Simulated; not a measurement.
Geometry (Å), basis def2-QZVPP:
```xyz
2

Ba     0.00000     0.00000    -0.30024
F      0.00000     0.00000     1.86813
```

Output of a run of the program:

```
WARN dft: RAYON_NUM_THREADS=1 ignored (pool sized by the plan → 1); use --threads N
Functional definition: PBE
integrals: 0.08 GiB planned
800 factors; integrals over basis functions are off by at most 1.3e-3 eV
mean field: 0.35 GiB planned
mean field evaluation 1: about -3407.2424 eV, gradient 3.7e1 eV
mean field evaluation 2: about -3407.2421 eV, gradient 3.7e1 eV
mean field evaluation 4: about -3411.2177 eV, gradient 1.3e1 eV
mean field evaluation 8: about -3411.6374 eV, gradient 1.1e-1 eV
mean field evaluation 16: about -3411.6364 eV, gradient 2.5e-5 eV
mean field evaluation 32: about -3411.0424 eV, gradient 3.1e0 eV
mean field -3411.63644380 eV, -125.3753268195 hartree, gradient 3.0e-6 eV, S^2 0.750262; 2 other end points of the search recorded, 0 dependent functions left out
5 core orbitals not correlated, not the lowest: weight in the atoms' cores, before any rotation towards them, 0.896 or more for the frozen orbitals, at most 0.090 for the correlated occupied ones
reference -3391.88310673 eV, -124.6494050714 hartree; 5, 4 occupied and 107, 108 virtual orbitals, 800 factors
Total energy: -3404.75621658 eV, -125.1224831326 hartree
```

### Question
Write an input that produces this run.

### Answer
One answer among several that fit: 
```yaml
crystal:
  periodic: [false, false, false]
  atoms:
    - {symbol: Ba, position_ang: [-0.00000000, -0.00000000, -0.30023527]}
    - {symbol: F, position_ang: [0.00000000, 0.00000000, 1.86813054]}
basis:
  gaussian:
    orbitals: def2-QZVPP.json
hamiltonian:
  xc: pbe
magnetization: {spin_polarized: true, initial_magnetization: 1}
correlation: {method: rpa, electrons: outside_noble_gas}
``` A basis named .json is the Basis Set Exchange file of that set.

Keys are those of the program.
